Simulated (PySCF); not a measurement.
Level of theory: TPSSh-D3(BJ)/def2-TZVP // PBE-D3(BJ)/def2-SVP in PySCF 2.14.0. Gas-phase values, no solvent. 

Reference species: [Zr(CH3)4] (neutral, multiplicity 1).

```json
{
  "coordination_number": "4",
  "LUMO": "-1.23 eV"
}
```

Changed species: [Zr(H)4] (4 of 4 CH3 replaced by H; the reference has 0 of 4 CH3 replaced by H).

Q: Predict the effect on the coordination number and LUMO.

A: the coordination number stays essentially unchanged; the LUMO falls by 1.67 eV, to -2.90 eV.
